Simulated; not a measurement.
All-electron atom: Rn II in [Hg] 6p5.

Calculated with a radial shooting solver on a logarithmic mesh with Libxc functionals: non-relativistic Kohn-Sham, r2SCAN, spin-polarised, spherical densities, point nucleus; open shells are filled with parallel spins first (spin-orbit coupling, left out, can overturn this in heavy ions); meta-GGA in the generalised Kohn-Sham scheme; relativity is left out, which matters for an element this heavy.

Energy parts (eV):
part                       energy
total                  -595134.88
kinetic                 595005.40
electron-nucleus      -1413575.09
Hartree                 234090.78
exchange-correlation    -10655.97

Orbitals (lengths in bohr, moments of r in powers of bohr; r(max) is where P^2 peaks):
| orbital | occ. | eigenvalue (eV) | <r^2> | r(max) |
|---|---|---|---|---|
| 1s up | 1 | -87363.88 | 0.0004136 | 0.01168 |
| 1s down | 1 | -87363.85 | 0.0004136 | 0.01168 |
| 2s up | 1 | -14935.47 | 0.006386 | 0.06329 |
| 2s down | 1 | -14935.46 | 0.006386 | 0.06329 |
| 2p up | 3 | -14405.21 | 0.004701 | 0.04906 |
| 2p down | 3 | -14405.19 | 0.004701 | 0.04906 |
| 3s up | 1 | -3661.525 | 0.03890 | 0.1718 |
| 3s down | 1 | -3661.518 | 0.03890 | 0.1718 |
| 3p up | 3 | -3406.910 | 0.03565 | 0.1613 |
| 3p down | 3 | -3406.894 | 0.03565 | 0.1613 |
| 3d up | 5 | -2932.264 | 0.02721 | 0.1263 |
| 3d down | 5 | -2932.247 | 0.02721 | 0.1263 |
| 4s up | 1 | -872.9507 | 0.1795 | 0.3783 |
| 4s down | 1 | -872.9233 | 0.1795 | 0.3783 |
| 4p up | 3 | -757.9340 | 0.1820 | 0.3761 |
| 4p down | 3 | -757.9021 | 0.1820 | 0.3761 |
| 4d up | 5 | -545.1564 | 0.1855 | 0.3657 |
| 4d down | 5 | -545.1210 | 0.1854 | 0.3657 |
| 4f up | 7 | -255.0022 | 0.1882 | 0.3178 |
| 4f down | 7 | -254.9638 | 0.1882 | 0.3178 |
| 5s up | 1 | -173.4644 | 0.8271 | 0.8043 |
| 5s down | 1 | -173.3851 | 0.8273 | 0.8045 |
| 5p up | 3 | -132.1136 | 0.9288 | 0.8374 |
| 5p down | 3 | -132.0426 | 0.9285 | 0.8376 |
| 5d up | 5 | -62.3376 | 1.287 | 0.9295 |
| 5d down | 5 | -62.2261 | 1.281 | 0.9296 |
| 6s up | 1 | -26.3573 | 4.836 | 1.854 |
| 6s down | 1 | -25.5056 | 4.852 | 1.852 |
| 6p up | 3 | -16.5853 | 6.459 | 2.093 |
| 6p down | 2 | -15.7611 | 6.545 | 2.092 |

The highest occupied level is 6p down at -15.761 eV. Summed over all electrons, <r^2> = 68.77 bohr^2, which gives a Langevin (diamagnetic) susceptibility term of -54.5 x 10^-6 cm^3/mol. Spin moment in Bohr magnetons: 1. The density falls to 0.001 e/bohr^3 at r = 4.34 bohr. Virial ratio -V/T = 2.00022. The spin density at the nucleus is -0.0145 e/bohr^3 (1s -0.0968, 2s 0.0204, 3s 0.0478, 4s 0.0448, 5s 0.2906, 6s -0.3212). For comparison, the ionisation energy in NIST's Atomic Spectra Database is 19.0 eV (theoretical). In exact Kohn-Sham theory the highest level is minus the ionisation energy, but local and semilocal functionals leave it too shallow, through self-interaction and a potential that decays too fast; potentials with the right tail come closer. The electron density at the nucleus is 4.579e+05 e/bohr^3.

Time and hardware: the run behind this took 0.19 s of wall time on one thread (processor not recorded).
